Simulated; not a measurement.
Dispersion coefficients C6 (hartree bohr^6) between ground-configuration atoms and ions, from the Casimir-Polder integral (3/pi) of alpha_A(iw) alpha_B(iw). All-electron calculation, scalar-relativistic Kohn-Sham, LDA (Slater exchange, Perdew-Wang correlation), spin-polarised, spherical densities, finite nucleus; open shells are filled with parallel spins first (spin-orbit coupling, left out, can overturn this in heavy ions); Fermi nuclear charge, rms radius of each element as measured or else 0.836 A^(1/3) + 0.57 fm. Program: a radial shooting solver on a logarithmic mesh with Libxc functionals. Response by self-consistent Sternheimer equations with the Hartree and adiabatic LDA kernel, the relativistic mass of each level held fixed and spin-orbit coupling left out. For heavy and open-shell atoms this level of theory can miss by tens of per cent.

\begin{tabular}{lrrrrrrrr}
C6 & V+ & I+ & F3+ & Cu+ & Th & Cl & In3+ & F \\ \hline
V+ & 69.46 &  &  &  &  &  &  &  \\
I+ & 107.9 & 175.7 &  &  &  &  &  &  \\
F3+ & 6.702 & 11.25 & 0.8392 &  &  &  &  &  \\
Cu+ & 42.89 & 69.52 & 4.647 & 27.94 &  &  &  &  \\
Th & 404.5 & 593.5 & 33.00 & 232.6 & 2565 &  &  &  \\
Cl & 81.83 & 132.9 & 8.344 & 52.27 & 454.6 & 100.8 &  &  \\
In3+ & 27.74 & 46.85 & 3.616 & 19.56 & 132.7 & 34.59 & 15.69 &  \\
F & 26.38 & 43.81 & 3.026 & 17.66 & 136.9 & 32.87 & 12.83 & 11.37 \\
\end{tabular}

Static polarisabilities (bohr^3): V+ ([Ar] 3d4) 18.22, I+ ([Kr] 4d10 5s2 5p4) 20.32, F3+ ([He] 2s2 2p2) 0.9295, Cu+ ([Ar] 3d10) 8.170, Th ([Rn] 6d2 7s2) 142.9, Cl ([Ne] 3s2 3p5) 15.84, In3+ ([Kr] 4d10) 3.540, F ([He] 2s2 2p5) 4.212. The combination rule 2 Ca Cb / ((alpha_b/alpha_a) Ca + (alpha_a/alpha_b) Cb) gives 23.12 for In3+-V+, against 27.74 from the integral.

Run times: 8 timed runs behind this needed 0.18 to 1.9 s of wall time each (median 0.5 s), on one thread (processor not recorded).
